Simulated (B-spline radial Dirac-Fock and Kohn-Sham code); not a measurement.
Compton profile of Ac⁷⁶⁺

System: the Ac⁷⁶⁺ ion, configuration 1s2 2s2 2p6 3s2 3p1.

These are calculated numbers from an atomic code on a B-spline grid; the model is the impulse approximation on relativistic Hartree-Fock (Dirac-Fock) wave functions, averaged over the configuration. pz is in atomic units of momentum; subshell profiles are per electron, for a selection of subshells; open shells are spread over both j values by their weights.

```csv
pz,J total,J 1s1/2,J 2s1/2,J 3p1/2,J 3p3/2
0,0.3022,0.00781,0.0275,0.0322,0.0348
0.6,0.3016,0.00781,0.0274,0.0322,0.0348
0.8,0.3010,0.00781,0.0274,0.0322,0.0348
1,0.3004,0.00781,0.0274,0.0322,0.0348
1.2,0.2996,0.00781,0.0273,0.0322,0.0348
1.4,0.2987,0.00781,0.0273,0.0322,0.0348
1.6,0.2976,0.00781,0.0272,0.0321,0.0348
1.8,0.2964,0.00781,0.0272,0.0321,0.0348
2,0.2951,0.00781,0.0271,0.0321,0.0348
2.5,0.2912,0.00780,0.0269,0.0321,0.0347
3,0.2866,0.00779,0.0267,0.0320,0.0346
4,0.2756,0.00778,0.0261,0.0318,0.0343
5,0.2626,0.00776,0.0254,0.0313,0.0336
7,0.2339,0.00770,0.0236,0.0294,0.0309
10,0.1928,0.00759,0.0201,0.0240,0.0239
15,0.1454,0.00732,0.0138,0.0124,0.0105
20,0.1157,0.00696,0.00839,0.00465,0.00359
30,0.06930,0.00607,0.00240,0.00148,0.00193
40,0.03944,0.00509,0.000857,0.00136,0.00148
60,0.01526,0.00329,0.000675,0.000551,0.000391
100,0.003961,0.00123,0.000317,6.74e-05,2.68e-05
```

J(0) = 0.3022. The 3s1/2 subshell gives the largest part, 36 %.

Mean momentum ⟨p⟩ by subshell (a.u.): 1s1/2 105, 2s1/2 37.9, 2p1/2 49.0, 2p3/2 40.4, 3s1/2 20.8, 3p1/2 24.5, 3p3/2 22.0.
